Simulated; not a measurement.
**CHS2Si: where a starting geometry ends**

The starting geometry of this gas-phase doublet was optimised with GFN2-xTB.

```xyz
5

C     0.3195    0.0061    1.0931
S    -0.4541   -0.8199   -0.3836
S     0.5006    1.6923    1.1689
Si   -1.6052   -0.4748    1.3869
H     1.0966   -0.6027    1.5370
```

Predict what it relaxes into with B3LYP-D3(BJ)/6-311G**.

It rearranges to `S1C2S[Si]12`. Contacts that close: S3–Si4 (3.03 → 2.27 Å).

The energy falls by 0.28 eV over 13 steps:

```
step  E − E(last) (eV)
   1             0.283
   2             0.259
   4             0.253
   5             0.247
   6             0.235
   8             0.041
   9             0.008
  10             0.000
  12             0.000
  13             0.000
```

Final geometry (Å):

```xyz
5

C     0.4503   -0.1468    0.9753
S    -0.4030   -0.9291   -0.3530
S     0.1005    1.5501    1.2951
Si   -1.5379   -0.0161    1.3858
H     1.2475   -0.6571    1.4990
```

No frequencies were run, so the end isn't proven a minimum. Open shells are spin-unrestricted. Run with an electronic-structure code, 65 s on 2 threads of Intel(R) Xeon(R) Platinum 8259CL CPU @ 2.50GHz (Skylake/Cascade Lake), with other jobs on the host.
